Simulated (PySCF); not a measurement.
## Hs⁸⁴⁺: ionisation energy

Hs⁸⁴⁺ [Ar] 3d6 (5D) → Hs⁸⁵⁺ [Ar] 3d5 (6S), as a difference of total energies. Computed with PySCF 2.14 in an even-tempered Gaussian basis (16 s from 32 bohr⁻², ratio 2.5; 10 p from 42 bohr⁻², ratio 2.5; 7 d from 42 bohr⁻², ratio 2.5; 4 f from 160 bohr⁻², ratio 2.7; 3 g from 230 bohr⁻², ratio 2.7), with the non-relativistic Hamiltonian (point nucleus). Correlated levels: outer shells: [Ne] frozen; virtual orbitals above 40 to 60 times the deepest correlated orbital energy dropped. The calculations carry no spin-orbit coupling.

```tsv
method	ionisation energy (eV)
UHF	12026.4
LDA	12027.2
PBE	12029.9
PBE0	12029.6
r2SCAN	12031.2
PW91	12031.4
revPBE	12029.9
MP2 (outer shells)	12027.2
SCS-MP2 (outer shells)	12027.7
```

Spin-orbit coupling is strong in these open shells (close to jj coupling). The scalar numbers leave it out and a first-order estimate fails, so it can dominate the gap to the real levels.

All relativistic terms are absent from these numbers, so their closeness to the reference says little about the methods.

For comparison: 12040 ± 200 eV (theoretical estimate listed by NIST; NIST Atomic Spectra Database, ionization energies).
